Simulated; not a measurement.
Someone proposes this structure and relaxes it. [HfCl2(OH)]+ (intended: SMILES [OH][Hf+]([Cl])[Cl]), flat 2D drawing taken as the geometry.

```xyz
5

Hf     0.5309     0.1126     0.0000
Cl     2.3457    -0.9352     0.0000
Cl     0.5309     2.2081     0.0000
O     -1.2839    -0.9352     0.0000
H     -2.1235    -0.4504     0.0000
```
Charge +1, spin multiplicity 1.

Q: Describe the outcome of relaxing it with PBE0/def2-TZVP with def2 ECPs, restricted.

A: After 9 energy evaluations the energy has fallen by 36.0 kcal/mol and the intended bonds are there. The end point (C2v): first-order saddle, 76i cm⁻¹. The lowest imaginary mode moves mainly H5, O4. The symmetry of the start probably held the run here.
Followed downhill from there, the structure relaxes by a further 3.14 kcal/mol and now the bonds are those of the previous point (now against before: sorted bond angles differing by up to 13°). The end point (Cs): minimum.

Final geometry:
```xyz
5

Hf     0.4189     0.1897     0.5430
Cl     2.1334    -1.0732    -0.2465
Cl     0.5997     2.3116    -0.2463
O     -1.1925    -0.5404     0.0233
H     -1.9594    -0.8878    -0.4414
```

Spin–orbit coupling is left out, which matters for heavy atoms. Bonds are judged by distance (1.2 times the sum of covalent radii, 1.32 for bridging hydrogen, 1.5 where pieces are held stiffly; atoms across a flat four-ring of two O, N, S or halogen bridges, and doubly bridged s-block atoms, are not joined).
